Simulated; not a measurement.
Rn42+, configuration [Kr] 4d7 4f1 (not the ground configuration). Method: Dirac Kohn-Sham, PBEsol, spin-unpolarised, spherical densities, finite nucleus; open shells fill j = l - 1/2 first; Fermi nuclear charge, rms radius 5.6915 fm; computed with a radial shooting solver on a logarithmic mesh with Libxc functionals.

X-ray form factor f0, the Fourier transform of the density (f0(0) = 44):

| sin(theta)/lambda (1/angstrom) | f0 (electrons) |
|---|---|
| 0.05 | 43.951 |
| 0.1 | 43.803 |
| 0.15 | 43.558 |
| 0.2 | 43.219 |
| 0.25 | 42.789 |
| 0.3 | 42.274 |
| 0.4 | 41.007 |
| 0.5 | 39.470 |
| 0.6 | 37.721 |
| 0.8 | 33.841 |
| 1 | 29.850 |
| 1.25 | 25.280 |
| 1.5 | 21.545 |
| 2 | 16.615 |

Timing: the run behind this took 0.15 s of wall time on one thread (processor not recorded).
